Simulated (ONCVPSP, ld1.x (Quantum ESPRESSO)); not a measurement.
**Pseudopotentials across the periodic table**

Generated with ld1.x 7.5 (TM, RRKJ, ultrasoft, PAW), atompaw 4.2 or ONCVPSP 4.0.1. The cutoff is in Ry: for ld1.x and atompaw files where the sum of valence levels is converged to 10 mRy in a Bessel basis, for ONCV files where the hardest occupied wave has 1 mHa per electron of residual kinetic energy. The error is the largest all-electron minus pseudo excitation energy over each file’s own test configurations (ionisations up to +4, promotions, holes and added fractions of an electron), all of which were solved. The labels leave out finer settings (local radius, basis sizes, second energies), which also bear on the numbers. Spin-polarised tests are not counted. The rows are a selection from randomly drawn settings: files with unsolved tests, undetermined cutoffs or missed reference levels are left out.

A true bound ghost makes a file unfit for plane-wave use even where its test errors are small: the radial tests pick states by their node count and pass the ghost by.

| element | potential | cutoff (Ry) | largest error (meV) | bound ghosts |
| --- | --- | --- | --- | --- |
| Ca | ONCV, PBE, scalar-relativistic, rc 2.65/1.25/2.65 (spd), local smoothed, core correction yes, reference 3p6 4s2, qcut 2.4/6.2/3.9, projectors 2/2/1 | 28 | +48 | s |
| Zr | ONCV, LDA (Perdew-Zunger), scalar-relativistic, rc 2.05/1.50/1.70 (spd), local smoothed, core correction yes, reference 4s2 4p6 4d2 5s2, qcut 5.4/5.8/6.7, projectors 2/2/1 | 35 | -8.5 | none |
| Tc | ONCV, PBE, scalar-relativistic, rc 1.65/1.55/1.35 (spd), local d, core correction yes, reference 4s2 4p6 4d4, qcut 6.9/7.5/7, projectors 2/2/0 | 46 | +6.7 | none |
| Pb | ONCV, LDA (Perdew-Wang 92), scalar-relativistic, rc 1.40/1.70/2.00 (spd), local smoothed, core correction yes, reference 5s2 5p6 5d10 6s2 6p2, qcut 11.1/9.8/8.8, projectors 2/3/2 | 82 | -24 | none |
| U | ONCV, PBE, fully relativistic, rc 2.70/2.85/4.00/1.35 (spdf), local smoothed, core correction yes, reference 5f3 6s2 6p6 6d1 7s1.75 7p0.25, qcut 3.3/5.6/3.4/8.9, projectors 2/3/3/2 | 145 | -39 | s |

Q: Fill in the row for Rh: TM, PBE, scalar-relativistic, rc 1.25/1.80/1.20/1.40 (spdf), local smoothed, core correction no, reference 4s2 4p6 4d8 5s0 5p0.

A: cutoff 100 Ry, largest error +794 meV, bound ghosts: none.

Q: Fill in the row for Tm: ONCV, LDA (Perdew-Wang 92), scalar-relativistic, rc 2.25/2.20/2.00 (spd), local d, core correction no, reference 5s2 5p6 5d1 6s1.5 6p0.5, qcut 4.8/6.6/5, projectors 2/2/0.

A: cutoff 20 Ry, largest error -751 meV, bound ghosts: none.

Run times: 7 timed runs behind this took 2.1 to 15 s of wall time each (median 3.7 s), on one thread (processor not recorded).
